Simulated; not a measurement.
Question: Coulomb parameter of the 5d shell of the tungsten ion W2+ in the model configuration [Xe] 4f14 5d3 6s1, as a second difference U = [E(n + 1) + E(n - 1) - 2 E(n)] / (1)^2 with all orbitals relaxed. "Bare": the charge of the atom changes with n. "Screened": the 6s shell takes up the change at fixed total charge, which measures U(5d,5d) + U(6s,6s) - 2 U(5d,6s). Calculated with a radial shooting solver on a logarithmic mesh with Libxc functionals: scalar-relativistic Kohn-Sham, r2SCAN, spin-unpolarised, spherical densities, finite nucleus; meta-GGA in the generalised Kohn-Sham scheme; Fermi nuclear charge, rms radius 5.3658 fm. Estimate both.

Answer: U(bare) = 10.900 eV, U(screened by 6s) = 0.596 eV, against the Slater integral F0(5d,5d) = 13.609 eV with frozen orbitals.

Time and hardware: 5 timed runs behind this took 0.14 to 0.15 s of wall time each (median 0.15 s), on one thread (processor not recorded).
